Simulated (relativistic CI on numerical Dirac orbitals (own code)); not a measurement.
## What each ingredient does to the levels of Pa⁸³⁺

Base calculation: Dirac-Coulomb-Breit CI, orbitals from a KLI potential per configuration, QED by a radiative potential, unscaled Slater integrals.

Configuration list (outside the closed core 1s2): 2s2 2p4, 2s 2p5, 2p6, 2s2 2p3 3s, 2s2 2p3 3p, 2p5 3s, 2s2 2p3 3d, 2p5 3p, 2p5 3d, 2s 2p4 3s, 2s 2p4 3p, 2s 2p4 3d, 2s2 2p3 4s, 2s2 2p3 4p, 2s2 2p3 4d, 2s2 2p3 4f, 2s2 2p2 3s2, 2s2 2p2 3s 3p, 2s2 2p3 5s, 2s2 2p2 3s 3d, 2s2 2p3 5p, 2s2 2p2 3p2, 2s2 2p3 5d, 2s2 2p3 5f, 2s2 2p3 5g, 2s 2p4 4s, 2s2 2p2 3p 3d, 2s 2p4 4p, 2s 2p3 3s2, 2s 2p4 4d, 2s2 2p2 3d2, 2s 2p4 4f, 2s 2p3 3s 3p, 2s 2p3 3s 3d, 2s 2p3 3p2, 2s 2p3 3p 3d. Levels of other configurations are missing.

The lowest level and the first level of each name with at least 55 % of one term (blank where a level has no safe partner in the second run):

| Level | Base (eV) | Shift (eV) |
| --- | --- | --- |
| 2s2 2p4 3P_2 | 0.0 | 0.0 |
| 2s2 2p4 1S_0 | 84.2 | 0.0 |
| 2s2 2p4 3P_1 | 3741.0 | -0.7 |
| 2s2 2p4 1D_2 | 3758.3 | -0.7 |
| 2s 2p5 3P°_2 | 4315.6 | +36.0 |
| 2s 2p5 1P°_1 | 4431.2 | +36.1 |
| 2s2 2p4 3P_0 | 7548.3 | -1.1 |
| 2s 2p5 3P°_0 | 8077.3 | +35.4 |
| 2s 2p5 3P°_1 | 8120.5 | +35.4 |
| 2p6 1S_0 | 8796.5 | +71.9 |
| 2s2 2p3 3p 3P_0 | 14339.4 | +5.8 |
| 2s2 2p3 3d 3P°_0 | 14441.2 | +8.3 |
| 2s2 2p3 3s 3S°_1 | 16755.5 | -5.1 |
| 2s2 2p3 3s 3D°_3 | 16762.0 | -5.0 |
| 2s2 2p3 3s 1D°_2 | 16775.0 | -5.1 |
| 2s2 2p3 3s 3P°_0 | 16841.2 | -5.0 |
| 2s2 2p3 3s 3P°_1 | 16844.5 | -5.0 |
| 2s2 2p3 3p 3D_1 | 17004.2 | +5.6 |
| 2s 2p4 3s 5P_3 | 17236.3 | +31.9 |
| 2s 2p4 3s 3P_2 | 17279.0 | +31.8 |
| 2s 2p4 3s 3S_1 | 17387.0 | +31.9 |
| 2s 2p4 3s 1S_0 | 17440.7 | +31.7 |

At this charge energies of transitions that change n are usually good to better than 1 %, and those within a shell (Δn = 0) to a few per cent.

(1) One thing was changed in a second run, which moved the levels as shown. Which?
A. Breit term removed
B. configuration mixing switched off
C. P86 correlation estimate
D. QED terms removed
E. non-relativistic limit

Results:

(1) D. QED terms removed. QED shifts follow the density of s (and p1/2) electrons at the nucleus, so configurations move by their count of such electrons; where none moves, the smaller shifts of p3/2 electrons and of j = l + 1/2 against j = l − 1/2 set the pattern.

LS names give the leading component of a level, which can be under half, so a name can repeat, a term be missing and a line seem to break the LS rules.

Run times: of two timed runs behind this, the shorter took 1.3 s of wall time and the longer 4.3 s, on one thread (processor not recorded).
